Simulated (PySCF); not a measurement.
CH$_{5}$O (SMILES C[OH2+]), charge +1, singlet, geometry from GFN2-xTB.

PySCF was given this input:
```python
from pyscf import gto, scf, dft

mol = gto.Mole()
mol.atom = '''
    C    -0.01927668    0.75112854    0.00090995
    O    -0.01945091   -0.71002909    0.07309383
    H    -1.05393514    1.08479565    0.06211764
    H     0.89956319   -1.05604335    0.06619891
    H     0.52546643    1.12435414    0.86667889
    H     0.43988827    1.11244731   -0.91822338
    H    -0.53971541   -1.09209225   -0.66698245
'''
mol.basis = 'sto-3g'
mol.charge = 1
mol.verbose = 3
mol.build()

mf = dft.RKS(mol)
mf.xc = 'blyp'
mf.kernel()
```

Problem. Predict the nuclear repulsion energy from BLYP/STO-3G in PySCF.

Solution. 46.4113 Eh

Problem. Estimate the HOMO-LUMO gap that BLYP/STO-3G returns for this input.

Solution. 10.20 eV

Problem. What is the computed total energy (BLYP/STO-3G)?

Solution. -114.482781 Ha
